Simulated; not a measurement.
The gradient vanishes at this geometry of CH5OSi (charge +1).

```xyz
8

Si    -0.5582     0.3019    -0.4870
C      1.0426     0.0834     0.3542
O     -1.8610    -0.5864    -0.2569
H     -0.8359     1.3456    -1.4957
H      1.2978     1.0241     0.8749
H      1.8235    -0.0763    -0.4112
H      1.0468    -0.7499     1.0690
H     -1.9557    -1.3423     0.3527
```
Charge +1, spin multiplicity 1.

### Question
A frequency calculation with PBE/def2-TZVP, restricted follows. What does it show?

### Answer
Minimum. Vibrational wavenumbers (cm⁻¹): 64, 250, 396, 587, 646, 667 (the lowest ones). Another start of this set ends 0.59 kcal/mol lower at this level (same bonds; that end against this one: sorted bond angles differing by up to 8°; C–Si–O–H torsions 180° against 0°; Cs).
